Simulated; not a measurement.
```yaml
crystal:
  periodic: [false, false, false]
  atoms:
    - {symbol: Mn, position_ang: [0.906513, 0.858916, 0.945771]}
    - {symbol: Br, position_ang: [0.702958, 0.574925, 3.316666]}
    - {symbol: O, position_ang: [0.852211, 0.694795, -1.143514]}
    - {symbol: C, position_ang: [1.233491, -0.548973, -1.790342]}
    - {symbol: C, position_ang: [1.487270, -0.168688, -3.236349]}
    - {symbol: C, position_ang: [2.136406, 1.203238, -3.069727]}
    - {symbol: C, position_ang: [1.300402, 1.824072, -1.965175]}
    - {symbol: H, position_ang: [0.415407, -1.269063, -1.645939]}
    - {symbol: H, position_ang: [2.146684, -0.926303, -1.300291]}
    - {symbol: H, position_ang: [2.127293, -0.902278, -3.749935]}
    - {symbol: H, position_ang: [0.537549, -0.088305, -3.793790]}
    - {symbol: H, position_ang: [3.178343, 1.089879, -2.727485]}
    - {symbol: H, position_ang: [2.132741, 1.813105, -3.985554]}
    - {symbol: H, position_ang: [1.850499, 2.518931, -1.318165]}
    - {symbol: H, position_ang: [0.396990, 2.328318, -2.349274]}
    - {symbol: Br, position_ang: [3.277427, 0.813433, 0.767433]}
    - {symbol: O, position_ang: [-1.207811, 0.935447, 0.766017]}
    - {symbol: C, position_ang: [-1.839411, 1.139658, -0.518315]}
    - {symbol: C, position_ang: [-3.296423, 1.408653, -0.193233]}
    - {symbol: C, position_ang: [-3.159414, 2.242853, 1.078974]}
    - {symbol: C, position_ang: [-2.032752, 1.537479, 1.814478]}
    - {symbol: H, position_ang: [-1.662482, 0.245645, -1.134466]}
    - {symbol: H, position_ang: [-1.370478, 2.012846, -1.003585]}
    - {symbol: H, position_ang: [-3.815958, 1.929152, -1.012563]}
    - {symbol: H, position_ang: [-3.831791, 0.464866, 0.011347]}
    - {symbol: H, position_ang: [-2.848583, 3.270103, 0.824789]}
    - {symbol: H, position_ang: [-4.080737, 2.295882, 1.678164]}
    - {symbol: H, position_ang: [-1.398642, 2.209907, 2.405760]}
    - {symbol: H, position_ang: [-2.383843, 0.713580, 2.458756]}
    - {symbol: Br, position_ang: [0.739368, 3.246115, 1.024133]}
    - {symbol: O, position_ang: [0.820599, -1.230297, 0.874801]}
    - {symbol: C, position_ang: [-0.472740, -1.870709, 0.983442]}
    - {symbol: C, position_ang: [-0.156955, -3.333429, 1.233483]}
    - {symbol: C, position_ang: [1.071179, -3.216658, 2.135332]}
    - {symbol: C, position_ang: [1.841938, -2.075128, 1.494147]}
    - {symbol: H, position_ang: [-1.030332, -1.672742, 0.055338]}
    - {symbol: H, position_ang: [-1.013669, -1.418098, 1.832350]}
    - {symbol: H, position_ang: [-1.000140, -3.866050, 1.699742]}
    - {symbol: H, position_ang: [0.095826, -3.847050, 0.289268]}
    - {symbol: H, position_ang: [0.764208, -2.928369, 3.154485]}
    - {symbol: H, position_ang: [1.665891, -4.140161, 2.197756]}
    - {symbol: H, position_ang: [2.403787, -1.459777, 2.207161]}
    - {symbol: H, position_ang: [2.517181, -2.409732, 0.688103]}
basis:
  gaussian: {orbitals: def2-SVP, initial_orbitals: start.molden}
hamiltonian: {xc: pbe}
correlation: {method: rpa}
scf: {omitted_lower_state_checks: [starts]}
```

The file start.molden holds the orbitals of an earlier run on this structure, at another level or in another basis.

```sh
$ dft run in.yaml --threads 2 --pin off --events-out ev --progress --plain --max-ram 22528MiB --backend cuda --devices 0, --max-vram 18GiB
```

Shortened log:

```
Functional definition: PBE
4647 factors; integrals over basis functions are off by at most 1.3e-3 eV
mean field evaluation 1: about -260332.2776 eV, gradient 2.1e1 eV
mean field evaluation 2: about -260333.2061 eV, gradient 1.5e0 eV
mean field evaluation 4: about -260333.1984 eV, gradient 1.6e-1 eV
mean field evaluation 8: about -260333.1985 eV, gradient 5.2e-6 eV
mean field -260333.19846296 eV, -9567.0685833339 hartree, gradient 5.2e-6 eV, S^2 0.000000; 0 other end points of the search recorded, 0 dependent functions left out; unrestricted orbitals would lower it
mean field evaluation 16: about -260097.3079 eV, gradient 8.3e0 eV
mean field evaluation 32: about -260098.5586 eV, gradient 2.2e-4 eV
47 core orbitals not correlated: weight in the atoms' cores, before any rotation towards them, 1.000 or more for the frozen orbitals, at most 0.000 for the correlated occupied ones
reference -260088.85492925 eV, -9558.0891240921 hartree; 78, 78 occupied and 332, 332 virtual orbitals, 4647 factors
Error: the energy between an occupied orbital and the lowest state that it is excited into in its spin channel is -0.4610 eV and must be positive: a state without a gap has no random-phase energy
```

Q: Can the result of this run be used?

A: No. The run stopped with an error. The reference has no gap: an occupied orbital lies above an empty one, and the correlation energy can't be formed.

Cost: the run behind this (43 atoms in its input) lasted 18 s of wall time on one NVIDIA H100 GPU, with 2 threads of AMD EPYC 7R13. The host and GPU were shared, and the program was a development build.
